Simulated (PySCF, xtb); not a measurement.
C3H6BN3, SMILES C#C/C=N/B(N)N. The values are those of a single conformer.

Harmonic wavenumbers (cm⁻¹) from GFN2-xTB in xtb 6.7.1 at its own minimum, in rising order: 71, 86, 90, 201, 255, 299, 309, 375, 411, 442, 457, 497, 522, 648, 650, 808, 819, 870, 871, 997, 1262, 1345, 1356, 1529, 1535, 1777, 2243, 2744, 3381, 3526, 3528, 3569, 3574.

Task: What does PBE-D3(BJ)/def2-SVP in PySCF 2.14.0 give at its own minimum? (The exact figures need the calculation; the answer reports its results.)

Result: 65, 97, 111, 219, 236, 317, 346, 353, 396, 480, 535, 543, 627, 646, 667, 826, 844, 888, 949, 980, 1277, 1349, 1378, 1533, 1548, 1681, 2141, 2870, 3404, 3530, 3548, 3632, 3655. Paired by order, the mean absolute difference is 36 cm⁻¹ and the zero-point energies are 58.7 and 59.6 kcal/mol.
